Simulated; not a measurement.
# Relative stability

The two ends of one reaction step of C₂H₆BClO, closed shell (PBE0-D4/def2-TZVP).

A:

B1  (-1.052, 2.007, 1.274)
C2  (0.932, -0.220, -0.611)
C3  (-0.183, -1.238, -0.444)
O4  (-1.485, 2.479, 0.254)
H5  (0.543, 0.742, -0.955)
Cl6  (-0.456, 1.354, 2.703)
H7  (1.669, -0.556, -1.344)
H8  (1.464, -0.051, 0.328)
H9  (-0.709, -1.408, -1.386)
H10  (-0.927, -0.908, 0.285)
H11  (0.203, -2.202, -0.103)
(Å)

B:

```xyz
11
angstrom
B -0.3407 1.1142 0.4256
C 0.4941 -0.0631 -0.1919
C -0.1206 -1.4557 -0.1109
O -0.2816 2.3909 -0.0113
H 0.2984 2.4972 -0.7702
Cl -1.4046 0.8429 1.8125
H 0.7487 0.1792 -1.2316
H 1.4553 -0.0598 0.3434
H -1.0644 -1.5052 -0.6588
H -0.3324 -1.7300 0.9237
H 0.5478 -2.2105 -0.5306
```

Computed with an electronic-structure code (basis: def2-TZVPP); correlated methods freeze the cores. B3LYP uses VWN-RPA correlation.

Question: Which structure is lower at CCSD(T), and by how much? (To be estimated.)

Answer: The calculation gives: B, by 78.3 kJ/mol (electronic energy, against the other). By their contacts, A is a complex of C₂H₆ (CC) + BClO and B is C₂H₆BClO ([CH3][CH2][B]([OH])[Cl]).

All methods give the same order:

```tsv
method	E(B) − E(A) (kJ/mol)
SPW92	-116.7
PBE-D4	-78.2
BLYP-D4	-56.0
r2SCAN-D4	-85.6
B97M-V	-78.9
PBE0-D4	-94.8
B3LYP-D4	-71.8
r2SCAN0-D4	-98.2
BHLYP-D4	-88.9
CAM-B3LYP-D4	-81.9
wB97X-V	-89.6
wB97M-V	-85.8
B2PLYP	-68.2
PBE-QIDH	-96.1
RPA on PBE	-67.7
HF	-81.1
MP2	-75.1
CCSD	-81.4
CCSD(T)	-78.3
```

The T1 diagnostic stays at or below 0.013.

Labels in which every atom is bracketed show which atoms are joined, not bond orders.

For scale, one of the runs: CCSD(T)/def2-TZVPP, 250 basis functions, launched by `dft run in.yaml --threads 4 --pin off --events-out ev --progress --plain --max-ram 9574MiB`. Time: 110 s of wall clock on 4 CPU threads of an Arm Neoverse V2; the host was shared. Peak host memory: 5.5 GiB.
